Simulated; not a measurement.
Results of a calculation; reference values are marked as such.
The molybdenum ion Mo16+, configuration [Ar] 3d8 (the NIST ground configuration).

Level of theory: Dirac Kohn-Sham, PBE, spin-unpolarised, spherical densities, finite nucleus; open shells fill j = l - 1/2 first; Fermi nuclear charge, rms radius 4.4091 fm (a radial shooting solver on a logarithmic mesh with Libxc functionals).

Energy parts (eV):
part                       energy
total                 -107189.144
kinetic                111252.065
electron-nucleus      -247502.775
Hartree                 32046.505
exchange-correlation    -2984.939

Orbitals (lengths in bohr, moments of r in powers of bohr):
| orbital | occ. | eigenvalue (eV) | <r> | small-component weight |
|---|---|---|---|---|
| 1s1/2 | 2 | -20256.21 | 0.03516 | 2.35e-02 |
| 2s1/2 | 2 | -3233.634 | 0.1531 | 4.83e-03 |
| 2p1/2 | 2 | -3011.489 | 0.1305 | 4.83e-03 |
| 2p3/2 | 4 | -2904.557 | 0.1350 | 4.67e-03 |
| 3s1/2 | 2 | -876.0968 | 0.4165 | 1.37e-03 |
| 3p1/2 | 2 | -791.8018 | 0.4081 | 1.32e-03 |
| 3p3/2 | 4 | -772.7669 | 0.4173 | 1.28e-03 |
| 3d3/2 | 4 | -626.3455 | 0.3867 | 1.18e-03 |
| 3d5/2 | 4 | -622.5609 | 0.3896 | 1.17e-03 |

The highest occupied level is 3d5/2 at -622.56 eV. Summed over all electrons, <r^2> = 3.205 bohr^2, which gives a Langevin (diamagnetic) susceptibility term of -2.54 x 10^-6 cm^3/mol. The electron density at the nucleus is 9.073e+04 e/bohr^3.

The calculation behind this took 0.08 s on one thread (processor not recorded).
